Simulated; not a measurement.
The numbers below are computed, except where a source is named.
Fm4+, 96 electrons, occupied as [Rn] 5f10.

Level of theory: scalar-relativistic Kohn-Sham, exchange-only r2SCAN, spin-polarised, spherical densities, finite nucleus; open shells are filled with parallel spins first (spin-orbit coupling, left out, can overturn this in heavy ions); meta-GGA in the generalised Kohn-Sham scheme; Fermi nuclear charge, rms radius 5.89 fm (estimated from 0.836 A^(1/3) + 0.57 fm) (a radial shooting solver on a logarithmic mesh with Libxc functionals).

Energy parts (eV):
total: -943893.33
kinetic: 1153576.98
electron-nucleus: -2425282.13
Hartree: 342575.50
exchange: -14763.69

Orbitals (lengths in bohr, moments of r in powers of bohr; r(90%) holds 90 % of the orbital's charge):
1s up: occ. 1; eigenvalue (eV) -142760.3; r(90%) 0.0224
1s down: occ. 1; eigenvalue (eV) -142760.3; r(90%) 0.0224
2s up: occ. 1; eigenvalue (eV) -27665.38; r(90%) 0.0790
2s down: occ. 1; eigenvalue (eV) -27665.38; r(90%) 0.0790
2p up: occ. 3; eigenvalue (eV) -22244.45; r(90%) 0.0789
2p down: occ. 3; eigenvalue (eV) -22244.44; r(90%) 0.0789
3s up: occ. 1; eigenvalue (eV) -7219.250; r(90%) 0.191
3s down: occ. 1; eigenvalue (eV) -7218.328; r(90%) 0.191
3p up: occ. 3; eigenvalue (eV) -5738.439; r(90%) 0.204
3p down: occ. 3; eigenvalue (eV) -5737.450; r(90%) 0.204
3d up: occ. 5; eigenvalue (eV) -4612.109; r(90%) 0.193
3d down: occ. 5; eigenvalue (eV) -4611.351; r(90%) 0.193
4s up: occ. 1; eigenvalue (eV) -1969.361; r(90%) 0.399
4s down: occ. 1; eigenvalue (eV) -1968.934; r(90%) 0.399
4p up: occ. 3; eigenvalue (eV) -1485.796; r(90%) 0.439
4p down: occ. 3; eigenvalue (eV) -1485.536; r(90%) 0.439
4d up: occ. 5; eigenvalue (eV) -1054.243; r(90%) 0.464
4d down: occ. 5; eigenvalue (eV) -1053.899; r(90%) 0.464
4f up: occ. 7; eigenvalue (eV) -618.6767; r(90%) 0.467
4f down: occ. 7; eigenvalue (eV) -617.9091; r(90%) 0.467
5s up: occ. 1; eigenvalue (eV) -490.9145; r(90%) 0.801
5s down: occ. 1; eigenvalue (eV) -488.2860; r(90%) 0.799
5p up: occ. 3; eigenvalue (eV) -337.1839; r(90%) 0.914
5p down: occ. 3; eigenvalue (eV) -333.6052; r(90%) 0.911
5d up: occ. 5; eigenvalue (eV) -188.7913; r(90%) 1.07
5d down: occ. 5; eigenvalue (eV) -184.6236; r(90%) 1.07
5f up: occ. 7; eigenvalue (eV) -51.8201; r(90%) 1.58
5f down: occ. 3; eigenvalue (eV) -47.9029; r(90%) 1.62
6s up: occ. 1; eigenvalue (eV) -106.6042; r(90%) 1.73
6s down: occ. 1; eigenvalue (eV) -103.5528; r(90%) 1.76
6p up: occ. 3; eigenvalue (eV) -68.0480; r(90%) 2.14
6p down: occ. 3; eigenvalue (eV) -66.0971; r(90%) 2.17

The highest occupied level is 5f down at -47.903 eV. The electron density at the nucleus is 1.368e+07 e/bohr^3 (large components only). The spin density at the nucleus is -12.5 e/bohr^3 (1s 0.1, 2s -2.2, 3s -38.1, 4s 47.9, 5s -139.3, 6s 119.1). Summed over all electrons, <r^2> = 44.56 bohr^2, which gives a Langevin (diamagnetic) susceptibility term of -35.3 x 10^-6 cm^3/mol. For comparison, the ionisation energy in NIST's Atomic Spectra Database is 55 eV (theoretical). In exact Kohn-Sham theory the highest level is minus the ionisation energy, but local and semilocal functionals leave it too shallow, through self-interaction and a potential that decays too fast; potentials with the right tail come closer. Spin moment in Bohr magnetons: 4.

Cost: the run behind this needed 0.31 s of wall time on one thread (processor not recorded).
